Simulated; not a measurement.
A set of 12 reactions (isomerisation), with CCSD(T)/CBS values in kJ/mol:

```json
{"reaction": "`BC=C1CC1` → `C=CBC=C`", "ΔE": "-107.5"}
{"reaction": "`OC1(F)N[SiH2]1` → `N[Si]1(F)CO1`", "ΔE": "-368.9"}
{"reaction": "`FC[SiH]([SiH3])[SiH3]` → `F[SiH]([SiH3])C[SiH3]`", "ΔE": "-244.8"}
{"reaction": "`N[SiH]1CS1` → `NC1[SiH2]S1`", "ΔE": "126.8"}
{"reaction": "`NC1CC1` → `C=CNC`", "ΔE": "-10.1"}
{"reaction": "`FC1CC1(F)F` → `FCC=C(F)F`", "ΔE": "-53.5"}
{"reaction": "`O[SiH2][GeH3]` → `[SiH3][O][GeH3]`", "ΔE": "-23.9"}
{"reaction": "`ClCC1=CN1` → `N=C1CC1Cl`", "ΔE": "-140.1"}
{"reaction": "`[F][Zn][CH2]S` → `C[S][Zn][F]`", "ΔE": "-94.6"}
{"reaction": "`BrC1=N[SiH2]1` → `Br[SiH]1C=N1`", "ΔE": "-124.8"}
{"reaction": "`C/C=N/C(=O)O` → `O=C=CNCO`", "ΔE": "181.7"}
{"reaction": "`S[SiH2][SiH2]CCl` → `[SiH3]SC[SiH2]Cl`", "ΔE": "-114.7"}
```

Isolated molecules relaxed with PBE0-D4/def2-TZVP; ΔE leaves out vibrations. CBS: MP2 limit from def2 TZ/QZ plus the TZ coupled-cluster correction, frozen cores. Functionals use def2-TZVPP. For Br, Ge outer-core shells are correlated without core-valence functions, which leaves a few kJ/mol of doubt a bond. Scalar relativity is left out up to krypton. One conformer a species, not always the lowest.

(1) Give the mean, mean absolute and largest difference (level minus CCSD(T)/CBS, kJ/mol) for: PBE-D4, r2SCAN-D4, PBE0-D4, ωB97X-V, ωB97M-V, B2PLYP, r2SCAN, MP2/def2-TZVPP, CCSD/def2-TZVPP, CCSD(T)/def2-TZVPP, HF/def2-QZVPP, MP2/def2-QZVPP, HF/CBS(def2), MP2/CBS(def2). (Estimate.)

The largest T1 diagnostic in the set is 0.016, for `C/C=N/C(=O)O` (customary mark 0.02).

CCSD(T)/CBS is a level of theory with its own doubt, and the functionals carry their triple-zeta basis error, so these figures describe this set and don't rank the functionals.

## Answers

(1) The program gave:
| level | mean | mean absolute | largest |
| --- | --- | --- | --- |
| PBE-D4 | 10.2 | 16.2 | 42.2 |
| r2SCAN-D4 | 4.0 | 7.9 | 18.2 |
| PBE0-D4 | 8.5 | 12.4 | 29.7 |
| ωB97X-V | 6.2 | 9.0 | 22.5 |
| ωB97M-V | 2.7 | 5.1 | 15.4 |
| B2PLYP | -0.4 | 4.6 | 9.5 |
| r2SCAN | 4.1 | 8.0 | 18.1 |
| MP2/def2-TZVPP | 0.1 | 7.2 | 12.4 |
| CCSD/def2-TZVPP | 1.0 | 3.3 | -7.9 |
| CCSD(T)/def2-TZVPP | 1.7 | 3.7 | 6.6 |
| HF/def2-QZVPP | -8.2 | 12.4 | -28.8 |
| MP2/def2-QZVPP | -1.2 | 7.1 | -15.9 |
| HF/CBS(def2) | -8.3 | 12.5 | -29.1 |
| MP2/CBS(def2) | -1.5 | 6.9 | -16.9 |

Wall times of runs on species here (6 to 14 atoms): PBE-D4/def2-TZVPP single point (24 runs), 1.4 to 8.5 s each on 2 to 4 threads, plus one NVIDIA H100 GPU for 2 of the runs; wB97X-V/def2-TZVPP single point (24 runs), 2.7 to 14 s each on 2 to 4 threads, plus one NVIDIA H100 GPU for 2 of the runs; MP2/def2-QZVPP single point (22 runs), 3.8 to 44 s each on 2 to 4 threads, plus one NVIDIA H100 GPU for 2 of the runs; PBE0-D4/def2-TZVP vibrational analysis (17 runs), 61 s to 4 min each on 2 to 4 threads. They ran on various AMD EPYC, Arm Neoverse and Intel Xeon processors (where recorded). Some hosts and some GPUs were shared, so the times are rough. The program was a development build.
